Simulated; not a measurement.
All-electron atom: Bh14+ in [Rn] 5f7.

Calculated with a radial shooting solver on a logarithmic mesh with Libxc functionals: scalar-relativistic Kohn-Sham, PBE, spin-unpolarised, spherical densities, point nucleus.

Energy parts (Ry):
| part | energy |
|---|---|
| total | -83010.6814 |
| kinetic | 107195.0828 |
| electron-nucleus | -216942.8962 |
| Hartree | 27964.9909 |
| exchange-correlation | -1227.8588 |

Orbitals (lengths in bohr, moments of r in powers of bohr):
| orbital | occ. | eigenvalue (Ry) | <r> |
|---|---|---|---|
| 1s | 2 | -12574.52 | 0.01062 |
| 2s | 2 | -2520.935 | 0.04463 |
| 2p | 6 | -1947.662 | 0.04412 |
| 3s | 2 | -682.2647 | 0.1161 |
| 3p | 6 | -528.4685 | 0.1247 |
| 3d | 10 | -428.0383 | 0.1146 |
| 4s | 2 | -204.7980 | 0.2480 |
| 4p | 6 | -154.9848 | 0.2755 |
| 4d | 10 | -116.6959 | 0.2843 |
| 4f | 14 | -79.86604 | 0.2712 |
| 5s | 2 | -65.87706 | 0.4916 |
| 5p | 6 | -49.31580 | 0.5613 |
| 5d | 10 | -35.36258 | 0.6281 |
| 6s | 2 | -25.35432 | 0.9531 |
| 5f | 7 | -22.17023 | 0.7285 |
| 6p | 6 | -20.07902 | 1.109 |
| 6d | 0 | -15.34845 | 1.299 |
| 7s | 0 | -13.20956 | 1.682 |

The highest occupied level is 6p at -273.19 eV. Summed over all electrons, <r^2> = 24.65 bohr^2, which gives a Langevin (diamagnetic) susceptibility term of -19.5 x 10^-6 cm^3/mol.

The calculation behind this took 0.2 s of wall time on one thread (processor not recorded).
